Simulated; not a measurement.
A made-up structure of C2H5BO, closed shell:

```xyz
9
angstrom
C 1.0247 1.1427 -0.1913
C -0.1218 0.4627 -0.2348
B -0.2235 -0.9692 0.3493
O -1.3652 -1.6995 0.3324
H 1.9125 0.7038 0.2557
H 1.1313 2.1474 -0.5901
H -0.9839 0.9496 -0.6948
H 0.7318 -1.4940 0.8504
H 0.5243 -0.3661 -0.0957
```

It is relaxed with PBE-D4/def2-SVP and then PBE0-D4/def2-TZVP. Atoms count as bonded within 1.22 times the sum of their covalent radii (H–H: 0.88 Å). The end point is not checked to be a true minimum.

Problem. Does its bonding change? (A judgement: the text doesn't fix the answer.)

Solution. By the calculation: Yes. Formed: none; broken: C2–B3, B3–H9.

Where it ends: The first stage lowers the energy by 4.41 eV in 39 steps. It ends as a complex of BHO ([BH][O]) + C₂H₄ (C=C):
```json
{"atom": "C1", "x (Å)": "0.9785", "y (Å)": "1.1612", "z (Å)": "-0.1526"}
{"atom": "C2", "x (Å)": "0.4702", "y (Å)": "0.5175", "z (Å)": "-1.1926"}
{"atom": "B3", "x (Å)": "-0.5558", "y (Å)": "-1.3858", "z (Å)": "1.3308"}
{"atom": "O4", "x (Å)": "-1.5887", "y (Å)": "-0.7912", "z (Å)": "1.4679"}
{"atom": "H5", "x (Å)": "2.0409", "y (Å)": "1.3658", "z (Å)": "-0.0727"}
{"atom": "H6", "x (Å)": "0.3471", "y (Å)": "1.5167", "z (Å)": "0.6547"}
{"atom": "H7", "x (Å)": "-0.5944", "y (Å)": "0.3244", "z (Å)": "-1.2713"}
{"atom": "H8", "x (Å)": "0.4373", "y (Å)": "-1.9990", "z (Å)": "1.2245"}
{"atom": "H9", "x (Å)": "1.0951", "y (Å)": "0.1678", "z (Å)": "-2.0076"}
```

Labels in which every atom is bracketed show which atoms are joined, not bond orders.

For scale, one of the runs: PBE0-D4/def2-TZVP relaxation, 154 basis functions, launched by `dft run in.yaml --threads 2 --pin off --events-out ev --progress --plain --max-ram 4352MiB`. Hardware: 2 CPU threads of an Arm Neoverse V1, shared host. Wall time about 30 s.
